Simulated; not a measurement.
A set of 12 reactions (ligand exchange), with CCSD(T)/CBS values in kJ/mol:

| reaction | ΔE |
| --- | --- |
| `FC[SiH2]O[SiH3]` + H–F → `FC[SiH2]F` + `O[SiH3]` | -16.7 |
| `[SiH3][O][SbH2]` + `OC(O)(O)O` → `OC(O)(O)O[SiH3]` + `[OH][SbH2]` | 18.2 |
| `C#C[SiH](F)F` + `N[SiH2]F` → `F[SiH2]N[SiH](F)F` + `C#C` | -40.0 |
| `BC(C=O)[SiH2]Cl` + `C[NH][GeH2][Cl]` → `C[N]([SiH2]Cl)[GeH2][Cl]` + `BCC=O` | -55.4 |
| `[F][Al]([SH])[SH]` + NH₃ → `[NH2][Al]([F])[SH]` + H₂S | 20.6 |
| `CS[SiH2][SiH3]` + `O[SiH3]` → `[SiH3]O[SiH2][SiH3]` + CH₃SH | -39.7 |
| `N[Si@H](F)[Si@@H](N)F` + HBr → `N[SiH](F)Br` + `N[SiH2]F` | -122.1 |
| `CC[SiH](O)P` + `N=C(F)F` → `FC(F)=NP` + `CC[SiH2]O` | 49.1 |
| `[SiH3]NBS` + H₂Se → `[SiH3]NB[SeH]` + H₂S | 3.0 |
| `[SiH3][S][GaH][SiH3]` + `[NH2][GaH][SiH3]` → `[SiH3][NH][GaH][SiH3]` + `[SiH3][GaH][SH]` | 6.2 |
| `CBC(C)Cl` + `[SH][GeH3]` → `CB[S][GeH3]` + `CCCl` | -87.5 |
| `[CH3][AlH][BH]O` + `[NH2][AlH2]` → `OB[NH][AlH2]` + `[CH3][AlH2]` | -147.7 |

Isolated molecules relaxed with PBE0-D4/def2-TZVP; ΔE leaves out vibrations. CCSD(T)/CBS adds triple-zeta CCSD(T) − MP2 to the extrapolated MP2 energy (def2 sets, frozen cores). This one scheme is used for every species. DFT in def2-TZVPP. B3LYP here is the variant with VWN-RPA as its local correlation; programs differ in this. Elements past krypton have def2 core potentials. For Br, Ga, Ge, Sb, Se outer-core shells are correlated without core-valence functions, which leaves a few kJ/mol of doubt a bond. Scalar relativity is left out up to krypton. Each species was taken in one conformer, which may not be the lowest. Close contacts that the SMILES don't draw, and that count in the energies: Cl···B 2.30 Å in `CBC(C)Cl`.

Q: Give the mean, mean absolute and largest difference (level minus CCSD(T)/CBS, kJ/mol) for: PBE-D4, r2SCAN-D4, ωB97X-V, ωB97M-V, PBE, r2SCAN, B3LYP, HF/def2-TZVPP, MP2/def2-TZVPP, SCS-MP2/def2-TZVPP, MP2/def2-QZVPP, HF/CBS(def2), MP2/CBS(def2), CCSD/CBS(def2). (An estimate is asked.)

A: Computed: 
| level | mean | mean absolute | largest |
| --- | --- | --- | --- |
| PBE-D4 | 6.3 | 7.7 | 21.1 |
| r2SCAN-D4 | 1.1 | 3.3 | -6.9 |
| ωB97X-V | -0.3 | 2.5 | 6.1 |
| ωB97M-V | -1.0 | 2.7 | -5.5 |
| PBE | 5.4 | 7.8 | 17.7 |
| r2SCAN | 0.9 | 3.4 | -9.0 |
| B3LYP | -2.0 | 5.3 | -13.0 |
| HF/def2-TZVPP | -8.8 | 10.9 | -22.2 |
| MP2/def2-TZVPP | -1.4 | 2.4 | -8.6 |
| SCS-MP2/def2-TZVPP | -3.1 | 3.8 | -9.8 |
| MP2/def2-QZVPP | -1.4 | 2.6 | -10.1 |
| HF/CBS(def2) | -9.5 | 11.7 | -25.0 |
| MP2/CBS(def2) | -1.0 | 3.2 | -11.5 |
| CCSD/CBS(def2) | -1.4 | 1.6 | -4.2 |

The largest T1 diagnostic in the set is 0.015, for `[NH2][GaH][SiH3]` (customary mark 0.02).

CCSD(T)/CBS is a level of theory with its own doubt, and the functionals carry their triple-zeta basis error, so these figures describe this set and don't rank the functionals.

Wall-clock times of runs on species here (2 to 14 atoms): PBE-D4/def2-TZVPP single point (45 runs), 0.2 to 4.8 s each on 2 to 4 threads, plus one NVIDIA H100 GPU for 2 of the runs; r2SCAN-D4/def2-TZVPP single point (45 runs), 0.45 to 9 s each on 2 to 4 threads, plus one NVIDIA H100 GPU for 2 of the runs; B97M-V/def2-TZVPP single point (34 runs), 0.45 to 14 s each on 2 to 4 threads; CCSD(T)/def2-QZVPP single point (10 runs), 0.75 s to 6.2 min each on 2 to 4 threads, plus one NVIDIA H100 GPU for one of the runs; PBE0-D4/def2-TZVP relaxation (45 runs), 0.6 s to 4.4 min each on 2 to 4 threads, plus one NVIDIA H100 GPU for 2 of the runs; PBE0-D4/def2-TZVP vibrational analysis (34 runs), 1.2 s to 2.9 min each on 2 to 4 threads. They ran on various AMD EPYC, Arm Neoverse and Intel Xeon processors (where recorded). Some hosts and some GPUs were shared with other jobs. The program was a development build.
